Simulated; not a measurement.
Species: Cr2+. Configuration: [Ne] 3s2 3p5.5 3d4 4f0.5 (fractional occupations, a model configuration).

Calculated with a radial shooting solver on a logarithmic mesh with Libxc functionals: scalar-relativistic Kohn-Sham, PBEsol, spin-unpolarised, spherical densities, finite nucleus; Fermi nuclear charge, rms radius 3.6452 fm.

Energy parts (eV):
part                      energy
total                 -28501.744
kinetic                28788.469
electron-nucleus      -67452.810
Hartree                11432.969
exchange-correlation   -1270.371

Orbitals (lengths in bohr, moments of r in powers of bohr; <r^-3> diverges for s and p1/2; r(90%) holds 90 % of the orbital's charge):
| orbital | occ. | eigenvalue (eV) | <r> | r(90%) | <1/r> | <r^-3> |
|---|---|---|---|---|---|---|
| 1s | 2 | -5904.518 | 0.06360 | 0.114 | 23.86 | - |
| 2s | 2 | -695.6153 | 0.2933 | 0.455 | 5.048 | - |
| 2p | 6 | -589.6708 | 0.2599 | 0.427 | 4.951 | 361.8 |
| 3s | 2 | -101.6551 | 0.8929 | 1.34 | 1.581 | - |
| 3p | 5.5 | -72.9369 | 0.9464 | 1.45 | 1.450 | 44.47 |
| 3d | 4 | -28.8038 | 1.152 | 1.94 | 1.132 | 3.745 |
| 4f | 0.5 | -5.4394 | 6.597 | 9.45 | 0.1708 | 0.008066 |

The highest occupied level is 4f at -5.439 eV. Summed over all electrons, <r^2> = 39.17 bohr^2, which gives a Langevin (diamagnetic) susceptibility term of -31 x 10^-6 cm^3/mol.

Run on one thread of a shared host, so times are rough (Arm Neoverse V2): 0.08 s of CPU time, 0.08 s wall, 16 iterations on 2198 mesh points.
